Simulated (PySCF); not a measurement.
Estimate the missing entries of this data sheet.

Species: Cu(NCMe)H, C2H4CuN (singlet state).
Geometry (PBE0-D3(BJ)/def2-SVP, Å), atoms numbered from 1 in this order:
```xyz
8
C2H4CuN angstrom
Cu    -0.0113    0.0074   -2.8073
N     -0.0178   -0.0054   -0.9277
C     -0.0061   -0.0045    0.2275
C      0.0063   -0.0047    1.6748
H      0.2711    0.9952    2.0482
H      0.7448   -0.7312    2.0439
H     -0.9872   -0.2783    2.0586
H      0.0002    0.0214   -4.3180
```

| property | level | value |
| --- | --- | --- |
| point group | PBE0-D3(BJ)/def2-SVP | ? |
| rotational constants A, B, C | PBE0-D3(BJ)/def2-SVP | ? |
| dipole moment | B3LYP/def2-SVPD | ? |
| HOMO energy | B3LYP/def2-SVPD | -5.47 eV |
| LUMO energy | B3LYP/def2-SVPD | -0.97 eV |
| lowest singlet excitation | TDDFT B3LYP/def2-SVPD | 3.59 eV (345 nm, f = 0.039 summed over 2 states within 0.01 eV) |
| strongest line among the 15 lowest singlet transitions | TDDFT B3LYP/def2-SVPD | S11 at 5.20 eV (238 nm, f = 0.160) |
| lowest triplet excitation (Tamm–Dancoff) | TDA B3LYP/def2-SVPD | 3.38 eV |
| static isotropic polarisability | B3LYP/def2-SVPD | 65.8 au |
| electronic spatial extent ⟨r²⟩ about the centre of nuclear charge | B3LYP/def2-SVPD | ? |
| 13C chemical shifts (computed TMS as zero) by class | GIAO B3LYP/pcSseg-1 (pcSseg-2 on Cu) | 109.2 (C3), 0.8 (C4) ppm |
| 1H chemical shifts (computed TMS as zero) by class | GIAO B3LYP/pcSseg-1 (pcSseg-2 on Cu) | 2.07 (H5/H6/H7), -0.26 (H8) ppm |
| largest of the computed one-bond spin–spin couplings (means over like bonds) | PBE/pcJ-1 (pcSseg-1 on Cu) | ? |

Electronic properties: PySCF, gas phase, density fitting.

(1) What is the point group?

(2) The dipole moment?

(3) What is the electronic spatial extent ⟨r²⟩ about the centre of nuclear charge?

(4) What are the rotational constants A, B, C?

(5) Give the largest of the computed one-bond spin–spin couplings (means over like bonds).

Results:

(1) C3v.

(2) 9.01 D.

(3) 710 bohr².

(4) 156.300, 1.599, 1.599 GHz.

(5) 13C–1H +131.7 (C4–H5 and 2 like it), 13C–13C +64.2 (C3–C4), 15N–13C -31.0 (N2–C3) Hz.

Point group C3v permits a dipole; with 9.01 D the species has a pure rotational spectrum. The rotational constants are those of a prolate symmetric top. In atomic units the dipole is 3.55 e·bohr (1 au = 2.5417 D). The largest Löwdin shares of the HOMO are 0.69 on Cu1 and 0.28 on H8. The vertical singlet–triplet gap S1 − T1 is 0.21 eV (TDDFT singlet less Tamm–Dancoff triplet). No computed singlet falls in the visible range (750 to 380 nm, 1.65 to 3.26 eV); S1 lies 0.33 eV above its blue end.

Wall-clock times with 8 atoms in the input: B3LYP/pcSseg-1 Cu:pcSseg-2 NMR shielding, 9.4 s; TDDFT B3LYP/def2-SVPD, 12 s; PBE0-D3(BJ)/def2-SVP geometry optimisation, 15 s; PBE/pcJ-1 Cu:pcSseg-1 indirect spin-spin coupling, 21 s. They ran on one thread (processor not recorded). The times give a sense of scale, and aren't a controlled comparison.
